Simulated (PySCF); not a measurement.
An unknown shows these calculated signals:

¹H NMR (300 MHz, computed): δ 6.06 (m, 1H), 5.42 (m, 1H), 5.28 (m, 1H), 4.54 (q, 2H), 3.53 (t, 3H), 2.76 (d, 2H).

¹³C{¹H} NMR (computed): δ 183.2 (C), 149.3 (CH), 124.1 (CH2), 34.0 (CH2), 7.2 (C).

[PySCF 2.14.0 with density-fitted response routines: GFN2-xTB structure; shielding tensors at PBE0/pcSseg-1 (GIAO); gas phase; non-relativistic Hamiltonian; one computed conformer; rapidly exchanging positions averaged]

Scale: ¹H (31.72 ppm), ¹³C (186.93 ppm) against TMS (reference shieldings calculated alike).

Which of these does the molecule contain: a vinyl group CH=CH2, a tert-butyl group, a methoxy group, a non-aromatic C=C double bond, a benzene ring, a Si–H bond?

Answers


- A vinyl group CH=CH2: yes (δC 124.1, 149.3; δH 5.28 (m), 5.42 (m), 6.06 (m)).
- A tert-butyl group: no.
- A methoxy group: no.
- A non-aromatic C=C double bond: yes.
- A benzene ring: no.
- A Si–H bond: yes (δH 4.54 (q)).

The data belong to SMILES C=CCC(=C=O)[SiH2][SiH3], C5H10OSi2; they needn't prove each group on their own.

Carbon signals by region: 1 in the far downfield region (above 160 ppm), 2 in the sp2 and nitrile region (100–160 ppm), 2 below 50 ppm. Above 160 ppm: 183.2, central carbon of a ketene.

Shifts are as computed. Against solution values, carbons near 30 ppm lie about +3 ppm off and those near 130 ppm about +5 ppm. Of 1309 compounds with measured shifts, 239 miss one by over three times the rms of a fit or turn the order of signals round; such compounds aren't used in these exercises. No couplings were computed; multiplicities are counted from neighbouring protons, with m where these are inequivalent, close in shift, in a saturated or five-membered ring or joined by F or P, and br s for small geminal =CH2 splittings.

Time and hardware: the PBE0/pcSseg-1 NMR shielding run behind this (18 atoms in its input) took 64 s on one thread of Arm Neoverse N1, with a peak memory of 0.9 GiB. The host was shared with other jobs.
